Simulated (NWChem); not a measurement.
System meant: BH₄OCl; SMILES of its parts BCl.O

NWChem input:

```
start job
memory heap 200 mb stack 900 mb global 1100 mb
geometry units angstroms noautosym nocenter noautoz
  B      0.840554    -0.411776     0.000000
  H      1.424218    -0.621279    -1.039092
  H      1.424218    -0.621279     1.039092
  Cl    -0.119320     1.162380     0.000000
  O     -0.340422    -1.565664     0.000000
  H     -0.903619    -1.391556    -0.771090
  H     -0.903619    -1.391556     0.771090
end
basis spherical
  B library def2-svp
  H library def2-svp
  Cl library def2-svp
  O library def2-svp
end
dft
  xc m06-2x
  iterations 150
end
property
  shielding 5 1 2 4 5 6
end
task dft property
```

End of the output:

```
 Vector   20  Occ=0.000000D+00  E= 1.458552D-01
              MO Center=  9.9D-01, -3.0D-01,  7.3D-10, r^2= 3.6D+00
   Bfn.  Coefficient  Atom+Function         Bfn.  Coefficient  Atom+Function
  ----- ------------  ---------------      ----- ------------  ---------------
     8      1.137161  1 B  py                 7      0.505230  1 B  px
    28     -0.495975  4 Cl s                 58      0.417920  6 H  s
    63      0.417920  7 H  s                 35     -0.412255  4 Cl px
    49      0.376032  5 O  px                 5     -0.349894  1 B  py
     3      0.259652  1 B  s                 16     -0.228939  2 H  s

 center of mass
 --------------
 x =   0.01963360 y =   0.20081008 z =   0.00000000

 moments of inertia (a.u.)
 ------------------
         341.512024462439          -1.937931924704           0.000000000000
          -1.937931924704          68.678413871086           0.000000000000
           0.000000000000           0.000000000000         386.087278254799

     Multipole analysis of the density
     ---------------------------------

     L   x y z        total         alpha         beta         nuclear
     -   - - -        -----         -----         ----         -------
     0   0 0 0     -0.000000    -17.000000    -17.000000     34.000000

     1   1 0 0     -1.298141     -1.114087     -1.114087      0.930032
     1   0 1 0     -1.251882     -1.713098     -1.713098      2.174315
     1   0 0 1      0.000000      0.000000      0.000000      0.000000

     2   2 0 0    -18.797964    -27.953579    -27.953579     37.109194
     2   1 1 0      3.250623     -0.018580     -0.018580      3.287783
     2   1 0 1      0.000000      0.000000      0.000000      0.000000
     2   0 2 0    -19.734470    -95.701734    -95.701734    171.668998
     2   0 1 1     -0.000000     -0.000000     -0.000000      0.000000
     2   0 0 2    -18.732234    -15.345121    -15.345121     11.958009

          -----------------------------------------
          Chemical Shielding Tensors (GIAO, in ppm)
          -----------------------------------------

 ------------------------------------------------------------------------
  xm06: d2 not coded                    0
 ------------------------------------------------------------------------
 ------------------------------------------------------------------------
  current input line :
    25: task dft property
 ------------------------------------------------------------------------
 ------------------------------------------------------------------------
 This error has not yet been assigned to a category
 ------------------------------------------------------------------------
 For more information see the NWChem manual at https://nwchemgit.github.io

0: xm06: d2 not coded:Received an Error in Communication
```

Q: What is wrong, and how is it mended?

A: The program stopped with an error. Cause: this functional's second derivatives, which shieldings need, aren't coded here; the fix takes a hybrid GGA instead. This input runs:
```
start job
memory heap 200 mb stack 900 mb global 1100 mb
geometry units angstroms noautosym nocenter noautoz
  B      0.840554    -0.411776     0.000000
  H      1.424218    -0.621279    -1.039092
  H      1.424218    -0.621279     1.039092
  Cl    -0.119320     1.162380     0.000000
  O     -0.340422    -1.565664     0.000000
  H     -0.903619    -1.391556    -0.771090
  H     -0.903619    -1.391556     0.771090
end
basis spherical
  B library def2-svp
  H library def2-svp
  Cl library def2-svp
  O library def2-svp
end
dft
  xc pbe0
  iterations 150
end
property
  shielding 5 1 2 4 5 6
end
task dft property
```
It converges to -562.21826 Ha (PBE0/def2-SVP, GIAO).
